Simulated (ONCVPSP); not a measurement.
Building the ONCV potential for fermium (PBE, scalar-relativistic).

Input for ONCVPSP 4.0.1:

```
# ATOM AND REFERENCE CONFIGURATION
# atsym  z   nc   nv     iexc    psfile
  Fm 100.00   13    3        4      upf
#
#   n    l    f
    1    0    2.00
    2    0    2.00
    2    1    6.00
    3    0    2.00
    3    1    6.00
    3    2   10.00
    4    0    2.00
    4    1    6.00
    4    2   10.00
    4    3   14.00
    5    0    2.00
    5    1    6.00
    5    2   10.00
    5    3   12.00
    6    0    2.00
    6    1    6.00
#
# PSEUDOPOTENTIAL AND OPTIMIZATION
# lmax
    3
#
#   l,   rc,      ep,       ncon, nbas, qcut
    0    1.35    0.00    4    8    5.20
    1    1.65    0.00    5    8    5.00
    2    1.35    0.12    3    7    7.10
    3    1.35    0.00    4    9   10.80
#
# LOCAL POTENTIAL
# lloc, lpopt,  rc(5),   dvloc0
    2    5    1.35    0.00
#
# VANDERBILT-KLEINMAN-BYLANDER PROJECTORs
# l, nproj, debl
    0    2    3.80
    1    2    3.00
    2    0    3.70
    3    2    2.00
#
# MODEL CORE CHARGE
# icmod, fcfact, rcfact
    2    0.70    0.60
#
# LOG DERIVATIVE ANALYSIS
# epsh1, epsh2, depsh
   -4.00    5.00    0.02
#
# OUTPUT GRID
# rlmax, drl
    6.00    0.01
#
# TEST CONFIGURATIONS
# ncnf
    4
# nvcnf
#   n    l    f
    4
    5    3   12.00
    6    0    2.00
    6    1    6.00
    7    0    2.00
#
    4
    5    3   12.00
    6    0    2.00
    6    1    6.00
    7    0    1.00
#
    3
    5    3   11.00
    6    0    2.00
    6    1    6.00
#
    4
    5    3   11.00
    6    0    2.00
    6    1    6.00
    7    0    2.00
#
```

Command:

```bash
oncvpsp.x < Fm.dat > Fm.out
```

Output (shortened: citation, most of the input echo, consistency checks and plot data are left out):

```
ONCVPSP  (Optimized Norm-Conservinng Vanderbilt PSeudopotential)
scalar-relativistic version 4.0.1

#   n    l    f        energy (Ha)
    1    0    2.00    -5.2554723E+03
    2    0    2.00    -1.0158781E+03
    2    1    6.00    -8.1430366E+02
    3    0    2.00    -2.6346480E+02
    3    1    6.00    -2.0864467E+02
    3    2   10.00    -1.6759839E+02
    4    0    2.00    -7.0620828E+01
    4    1    6.00    -5.2807509E+01
    4    2   10.00    -3.7167926E+01
    4    3   14.00    -2.1350817E+01
    5    0    2.00    -1.6607266E+01
    5    1    6.00    -1.0906151E+01
    5    2   10.00    -5.5559729E+00
    5    3   12.00    -7.2347468E-01
    6    0    2.00    -2.7522446E+00
    6    1    6.00    -1.4565934E+00

Reference configufation results
  iterations    29
  all-electron total energy (Ha)   -3.47329368D+04

Begin loop to  construct optimized pseudo wave functions
and semi-local pseudopoentials for all angular momenta

   Wellstate for l =  0  n =  8
     eigenvalue =   1.0478
     asymptotic potential =   1.5478
     half-point radius =  2.9758

Calculating optimized projector #   1

 for l=   0

    Fraction of norm inside rc  0.633231
    Optimizing pswf for qcut=   5.20 a_B^-1,  ecut=  13.52 Ha
    Residual kinetic energy error=  1.82D-02 Ha

    Energy error per electron        Cutoff
         Ha          eV             Ha
         0.01000     0.27211       17.88
         0.00100     0.02721       82.38
         0.00010     0.00272       99.09
         0.00001     0.00027      132.95

Calculating optimized projector #   2

 for l=   0

    Fraction of norm inside rc  0.036627
    Optimizing pswf for qcut=   5.20 a_B^-1,  ecut=  13.52 Ha
    Residual kinetic energy error=  6.95D-03 Ha

    Energy error per electron        Cutoff
         Ha          eV             Ha
         0.01000     0.27211       12.73
         0.00100     0.02721       27.84
         0.00010     0.00272       62.76
         0.00001     0.00027      120.42

   Wellstate for l =  1  n =  8
     eigenvalue =   1.5434
     asymptotic potential =   2.0434
     half-point radius =  3.2513

Calculating optimized projector #   1

 for l=   1

    Fraction of norm inside rc  0.592058
    Optimizing pswf for qcut=   5.00 a_B^-1,  ecut=  12.51 Ha
    Residual kinetic energy error=  1.48D-02 Ha

    Energy error per electron        Cutoff
         Ha          eV             Ha
         0.01000     0.27211       14.08
         0.00100     0.02721       55.49
         0.00010     0.00272       68.90
         0.00001     0.00027       77.20

Calculating optimized projector #   2

 for l=   1

    Fraction of norm inside rc  0.056561
    Optimizing pswf for qcut=   5.00 a_B^-1,  ecut=  12.51 Ha
    Residual kinetic energy error=  8.50D-03 Ha

    Energy error per electron        Cutoff
         Ha          eV             Ha
         0.01000     0.27211       11.99
         0.00100     0.02721       27.93
         0.00010     0.00272       59.20
         0.00001     0.00027       94.03

   Wellstate for l =  2  n =  7
     eigenvalue =   0.1200
     asymptotic potential =   0.6200
     half-point radius =  5.1029

Calculating optimized projector #   1

 for l=   2

    Fraction of norm inside rc  0.038455
    Optimizing pswf for qcut=   7.09 a_B^-1,  ecut=  25.13 Ha
    Residual kinetic energy error=  1.08D-03 Ha

    Energy error per electron        Cutoff
         Ha          eV             Ha
         0.01000     0.27211        5.14
         0.00100     0.02721       26.11
         0.00010     0.00272      111.70

   Wellstate for l =  3  n =  7
     eigenvalue =   1.2765
     asymptotic potential =   1.7765
     half-point radius =  3.9884

Calculating optimized projector #   1

 for l=   3

    Fraction of norm inside rc  0.750684
    Optimizing pswf for qcut=  10.80 a_B^-1,  ecut=  58.36 Ha
    Residual kinetic energy error=  2.46D-04 Ha

    Energy error per electron        Cutoff
         Ha          eV             Ha
         0.01000     0.27211       46.88
         0.00100     0.02721       53.89
         0.00010     0.00272       93.34
         0.00001     0.00027      191.84

Calculating optimized projector #   2

 for l=   3

    Fraction of norm inside rc  0.042188
    Optimizing pswf for qcut=  10.80 a_B^-1,  ecut=  58.36 Ha
    Residual kinetic energy error=  8.77D-05 Ha

    Energy error per electron        Cutoff
         Ha          eV             Ha
         0.01000     0.27211       41.22
         0.00100     0.02721       50.61
         0.00010     0.00272       58.17
         0.00001     0.00027      103.31

Construct Vanderbilt / Kleinmman-Bylander projectors

B matrix Hermiticity error, ll=   0
   1   2   -5.6001E-04

  Orthonormal projector coefficients  1.3966E+01 -3.3508E+00

B matrix Hermiticity error, ll=   1
   1   2   -3.6302E-04

  Orthonormal projector coefficients  7.0829E+00 -3.2915E+00

B matrix Hermiticity error, ll=   3
   1   2   -3.4075E-04

  Orthonormal projector coefficients -1.3828E+01 -4.5659E+00

Model core correction analysis
  based on d2Exc/dn_idn_j

d2excae - all-electron derivatives

   -1.544711D-02   -1.445690D-02   -1.061687D-02
   -1.445679D-02   -2.141860D-02   -1.680978D-02
   -1.061671D-02   -1.680970D-02   -1.998709D-02

d2excps - pseudofunction derivatives with no core correction

   -2.656444D-02   -2.043227D-02   -1.317136D-02
   -2.043220D-02   -2.393631D-02   -1.836219D-02
   -1.317123D-02   -1.836218D-02   -2.068995D-02

rms 2nd derivative error    4.940867E-03

amplitude prefactor, scale prefactor
   11.7984    1.1749

d2excps - pseudofunction derivatives with core correction

   -1.706630D-02   -1.624039D-02   -1.184524D-02
   -1.624027D-02   -2.148603D-02   -1.756438D-02
   -1.184508D-02   -1.756431D-02   -2.048650D-02

rms 2nd derivative error    1.219927E-03

Pseudoatom total energy -160.685656

Diagnostic tests using Vanderbilt-Kleinman-Bylander pseudopotentials
  1 or more projectors used as specified by nproj input data

   l    rcore       rmatch      e in        delta e   norm test  slope test

   0   1.3531554   1.3942402  -2.7522446   0.0002898   1.0002585   1.0005376
   0   1.3531554   1.3942402   1.0477554  -0.0000018   1.0006234   1.0006234

   1   1.6583608   1.7087123  -1.4565934  -0.0000091   1.0001185   1.0001395
   1   1.6583608   1.7087123   1.5434066   0.0000073   1.0005240   1.0005240

   2   1.3531554   1.3942402   0.1200000  -0.0008951   0.9999036   0.9999036

   3   1.3531554   1.3942402  -0.7234747   0.0001763   1.0004013   1.0005594
   3   1.3531554   1.3942402   1.2765253   0.0000874   1.0004155   1.0004155

 Testing for bound ghosts
   n   l    E NL Schr. Eq   E Basis Diag.   E Cutoff

   1   0       -2.751955       -2.751683    143.10

   2   1       -1.456603       -1.454987    109.87

   4   3       -0.723298       -0.721429    269.68

 Testing for highly-localized positive-energy ghosts
       l    <radius>/rc     E Basis Diag.   E Cutoff

Test configuration 0

   n   l     f        eae           eps        diff
   1   0  2.0000-5255.47234893
   2   0  2.0000-1015.87813076
   2   1  6.0000 -814.30365715
   3   0  2.0000 -263.46479675
   3   1  6.0000 -208.64466993
   3   2 10.0000 -167.59839379
   4   0  2.0000  -70.62082772
   4   1  6.0000  -52.80750920
   4   2 10.0000  -37.16792582
   4   3 14.0000  -21.35081681
   5   0  2.0000  -16.60726614
   5   1  6.0000  -10.90615093
   5   2 10.0000   -5.55597289
   5   3 12.0000   -0.72347468   -0.72329840    1.76D-04
   6   0  2.0000   -2.75224464   -2.75195481    2.90D-04
   6   1  6.0000   -1.45659337   -1.45660250   -9.13D-06

    Total energies and differences
      AE_ref= -3.47329368D+04  AE_tst= -3.47329368D+04  dif=  0.00D+00
      PS_ref= -1.60685656D+02  PS_tst= -1.60685656D+02  dif= -7.45D-12
      PSP excitation error=  7.45D-12

Test configuration 1

   n   l     f        eae           eps        diff
   1   0  2.0000-5254.92967512
   2   0  2.0000-1015.33784018
   2   1  6.0000 -813.76335592
   3   0  2.0000 -262.92652620
   3   1  6.0000 -208.10641914
   3   2 10.0000 -167.06009585
   4   0  2.0000  -70.08227655
   4   1  6.0000  -52.26891678
   4   2 10.0000  -36.62935792
   4   3 14.0000  -20.81245903
   5   0  2.0000  -16.06849230
   5   1  6.0000  -10.36689524
   5   2 10.0000   -5.01590398
   5   3 12.0000   -0.18262801   -0.18242077    2.07D-04
   6   0  2.0000   -2.20743700   -2.20719950    2.37D-04
   6   1  6.0000   -0.91502513   -0.91503088   -5.75D-06
   7   0  2.0000   -0.14871187   -0.14872465   -1.28D-05

    Total energies and differences
      AE_ref= -3.47329368D+04  AE_tst= -3.47336485D+04  dif= -7.12D-01
      PS_ref= -1.60685656D+02  PS_tst= -1.61397921D+02  dif= -7.12D-01
      PSP excitation error=  5.48D-04

Test configuration 2

   n   l     f        eae           eps        diff
   1   0  2.0000-5255.18094973
   2   0  2.0000-1015.58821418
   2   1  6.0000 -814.01373605
   3   0  2.0000 -263.17612330
   3   1  6.0000 -208.35600928
   3   2 10.0000 -167.30970415
   4   0  2.0000  -70.33198841
   4   1  6.0000  -52.51864681
   4   2 10.0000  -36.87907963
   4   3 14.0000  -21.06209887
   5   0  2.0000  -16.31831408
   5   1  6.0000  -10.61691768
   5   2 10.0000   -5.26627206
   5   3 12.0000   -0.43355068   -0.43335634    1.94D-04
   6   0  2.0000   -2.45999570   -2.45974584    2.50D-04
   6   1  6.0000   -1.16690517   -1.16693022   -2.50D-05
   7   0  1.0000   -0.35165283   -0.35166953   -1.67D-05

    Total energies and differences
      AE_ref= -3.47329368D+04  AE_tst= -3.47334009D+04  dif= -4.64D-01
      PS_ref= -1.60685656D+02  PS_tst= -1.61150183D+02  dif= -4.65D-01
      PSP excitation error=  3.41D-04

Test configuration 3

   n   l     f        eae           eps        diff
   1   0  2.0000-5256.06439108
   2   0  2.0000-1016.47919129
   2   1  6.0000 -814.90438196
   3   0  2.0000 -264.07516722
   3   1  6.0000 -209.25507415
   3   2 10.0000 -168.20856498
   4   0  2.0000  -71.22974253
   4   1  6.0000  -53.41604216
   4   2 10.0000  -37.77646599
   4   3 14.0000  -21.96037801
   5   0  2.0000  -17.21324790
   5   1  6.0000  -11.50834835
   5   2 10.0000   -6.15071074
   5   3 11.0000   -1.28039072   -1.28160810   -1.22D-03
   6   0  2.0000   -3.29092304   -3.29144530   -5.22D-04
   6   1  6.0000   -1.95003181   -1.94932029    7.12D-04

    Total energies and differences
      AE_ref= -3.47329368D+04  AE_tst= -3.47319384D+04  dif=  9.98D-01
      PS_ref= -1.60685656D+02  PS_tst= -1.59688589D+02  dif=  9.97D-01
      PSP excitation error=  1.33D-03

Test configuration 4

   n   l     f        eae           eps        diff
   1   0  2.0000-5255.42796997
   2   0  2.0000-1015.84580411
   2   1  6.0000 -814.27100203
   3   0  2.0000 -263.44415826
   3   1  6.0000 -208.62410221
   3   2 10.0000 -167.57753480
   4   0  2.0000  -70.59869281
   4   1  6.0000  -52.78500860
   4   2 10.0000  -37.14549041
   4   3 14.0000  -21.32961281
   5   0  2.0000  -16.58269086
   5   1  6.0000  -10.87759631
   5   2 10.0000   -5.51970777
   5   3 11.0000   -0.65137300   -0.65221140   -8.38D-04
   6   0  2.0000   -2.65986197   -2.66021331   -3.51D-04
   6   1  6.0000   -1.32738794   -1.32665218    7.36D-04
   7   0  2.0000   -0.40641463   -0.40649024   -7.56D-05

    Total energies and differences
      AE_ref= -3.47329368D+04  AE_tst= -3.47332373D+04  dif= -3.01D-01
      PS_ref= -1.60685656D+02  PS_tst= -1.60988454D+02  dif= -3.03D-01
      PSP excitation error=  2.28D-03
```

The run took about 4.5 s on one core of a shared server CPU.
